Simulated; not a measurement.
ZrCp2(OH)2 (C₁₀H₁₂O₂Zr). Total charge 0; singlet. Geometry r2SCAN-D4/def2-SVP; atoms count from 1.

```csv
atom,x (Å),y (Å),z (Å)
Zr1,0.338,0.103,-0.382
C2,-1.784,1.055,0.671
C3,-1.742,1.565,-0.649
C4,-0.629,2.445,-0.747
C5,0.008,2.486,0.519
C6,-0.690,1.615,1.394
H7,-2.525,0.360,1.067
H8,-2.415,1.302,-1.465
H9,-0.313,2.970,-1.649
H10,0.897,3.063,0.776
H11,-0.445,1.427,2.441
C12,1.448,-2.193,-0.153
C13,0.161,-2.441,-0.693
C14,-0.805,-2.077,0.281
C15,-0.107,-1.629,1.440
C16,1.281,-1.697,1.169
H17,2.401,-2.328,-0.663
H18,-0.059,-2.820,-1.691
H19,-1.888,-2.150,0.167
H20,-0.564,-1.297,2.373
H21,2.085,-1.387,1.836
O22,0.067,0.038,-2.359
H23,0.488,-0.630,-2.912
O24,2.250,0.668,-0.257
H25,2.541,1.552,-0.512
```

In the def2 sets Zr takes a core potential; there is no spin–orbit coupling.

Question: Estimate the Mulliken populations from the PBE0/def2-TZVP orbitals of the program.

Answer: 
| atom | charge (e) | d electrons |
| --- | --- | --- |
| Zr1 | 1.04 | 2.15 |
| C2 | -0.21 | – |
| C3 | -0.13 | – |
| C4 | -0.13 | – |
| C5 | -0.22 | – |
| C6 | -0.18 | – |
| H7 | 0.14 | – |
| H8 | 0.14 | – |
| H9 | 0.14 | – |
| H10 | 0.13 | – |
| H11 | 0.14 | – |
| C12 | -0.13 | – |
| C13 | -0.22 | – |
| C14 | -0.17 | – |
| C15 | -0.21 | – |
| C16 | -0.13 | – |
| H17 | 0.14 | – |
| H18 | 0.13 | – |
| H19 | 0.14 | – |
| H20 | 0.14 | – |
| H21 | 0.14 | – |
| O22 | -0.66 | – |
| H23 | 0.31 | – |
| O24 | -0.66 | – |
| H25 | 0.31 | – |
Mulliken values and Mayer orders depend strongly on the basis.

Question: And the Mayer bond orders between bonded heavy atoms (over 0.3)?

Answer: Zr1–O22 1.04 (2.00 Å); Zr1–O24 1.04 (2.00 Å); C2–C3 1.30 (1.42 Å); C2–C6 1.23 (1.43 Å); C3–C4 1.29 (1.42 Å); C4–C5 1.29 (1.42 Å); C5–C6 1.30 (1.42 Å); C12–C13 1.29 (1.42 Å); C12–C16 1.29 (1.42 Å); C13–C14 1.29 (1.42 Å); C14–C15 1.23 (1.43 Å); C15–C16 1.30 (1.42 Å).
